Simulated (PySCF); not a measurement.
[Cd(tn)2]2+, C6H20CdN4 (charge +2 and singlet state).
Cartesian coordinates in Å at the PBE0-D3(BJ)/def2-SVP level; atoms count from 1:
```xyz
31
C6H20CdN4 angstrom
Cd     0.128   -0.220   -0.193
N      0.513   -0.174    2.047
C      1.657    0.696    2.439
C      2.968    0.323    1.764
C      3.130    0.698    0.299
N      2.356   -0.169   -0.632
H     -0.314    0.116    2.576
H      0.699   -1.124    2.381
H      1.386    1.736    2.199
H      1.785    0.647    3.532
H      3.765    0.848    2.313
H      3.190   -0.749    1.916
H      4.196    0.650    0.029
H      2.809    1.739    0.134
H      2.736   -1.119   -0.582
H      2.553    0.126   -1.593
N     -1.222    1.375   -1.082
C     -2.669    1.027   -1.031
C     -3.007   -0.286   -1.721
C     -2.629   -1.572   -1.002
N     -1.172   -1.877   -1.046
H     -1.089    2.288   -0.638
H     -0.962    1.536   -2.060
H     -2.969    0.991    0.028
H     -3.249    1.840   -1.495
H     -4.102   -0.304   -1.841
H     -2.617   -0.291   -2.755
H     -3.184   -2.412   -1.448
H     -2.930   -1.522    0.056
H     -0.906   -2.053   -2.020
H     -1.012   -2.775   -0.580
```

The calculation used PBE0-D3(BJ)/def2-SVP geometry optimisation, gas phase, def2 core potentials past Kr (PySCF).

Problem. Which atoms are bound to Cd1, and at what distances?

Solution. 4 atoms: N6 2.271 Å, N17 2.272 Å, N21 2.272 Å, N2 2.273 Å. The nearest atom not counted as bound is H15, at 2.79 Å (others tie with it).

Problem. List the angles at Cd1.

Solution. 
| angle | degrees | distance of the outer atoms (Å) |
| --- | --- | --- |
| N6–Cd1–N21 | 120.3 | 3.94 |
| N6–Cd1–N17 | 119.4 | 3.92 |
| N2–Cd1–N21 | 118.8 | 3.91 |
| N2–Cd1–N17 | 118.2 | 3.90 |
| N17–Cd1–N21 | 91.4 | 3.25 |
| N2–Cd1–N6 | 91.4 | 3.25 |

Problem. Describe the arrangement about Cd1 in numbers.

Solution. Angles from 91.4° to 120.3°; τ4 = (360° − α − β)/141° = 0.85 with α and β the two widest (0 for a square, 1 for a tetrahedron).

Problem. What are the other bond lengths?

Solution. N2–C3 and 3 like bonds 1.489 Å; C3–C4 and 3 like bonds 1.521 Å. (A selection.)

Problem. Give some angles away from the centre.

Solution. Cd1–N2–C3 113.7°, N2–C3–C4 113.7°, C3–C4–C5 117.3°.

Problem. What are the rotational constants (commonest isotopes, rigid rotor)?

Solution. A = 1534, B = 445.6, C = 440.2 MHz: a near-prolate asymmetric top.

Point group: C2 (tolerance 0.08 Å). Charge +2, singlet. The ion is multiply charged and computed without counter-ions or solvent. No frequency check.

Timing: the PBE0-D3(BJ)/def2-SVP geometry optimisation behind this (31 atoms in its input) took 14 min (wall time) on one thread of Arm Neoverse V2, with a peak memory of 1.8 GiB. The host was shared with other jobs, which can slow a run.
